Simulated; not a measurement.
Correlation energies from several functionals, in hartree. Species: Ca [Ar] 4s2; Kr21+ [Ne] 3s2 3p3; H 1s1. Method: non-relativistic Kohn-Sham, LDA (Slater exchange, Perdew-Wang correlation), spin-polarised, spherical densities, point nucleus; computed with a radial shooting solver on a logarithmic mesh with Libxc functionals. Every spin shell is full or empty, so the densities are truly spherical. Functionals are evaluated on that one density, not self-consistently.

| functional | Ca | Kr21+ | H |
|---|---|---|---|
| PW92 | -1.5762 | -1.5960 | -0.021698 |
| VWN5 | -1.5832 | -1.6029 | -0.021658 |
| Wigner | -1.0194 | -0.74676 | 0 |
| PBE | -0.77263 | -0.63396 | -0.0057148 |
| PBEsol | -0.89957 | -0.75564 | -0.0076615 |
| LYP | -0.83307 | -0.72512 | 0 |
| P86 | -0.88832 | -0.83509 | -0.0026280 |
| PW91 | -0.84569 | -0.74065 | -0.0063152 |
| OP (B88) | -0.79646 | -0.69496 | 0 |
| TPSS | -0.77813 | -0.64091 | 0 |
| SCAN | -0.77392 | -0.65026 | 0 |
| r2SCAN | -0.78132 | -0.65695 | 0 |
| B95 | -0.91091 | -0.90589 | 0 |

Run times: 3 timed runs behind this needed 0.1 to 0.21 s of wall time each, on one thread (processor not recorded).
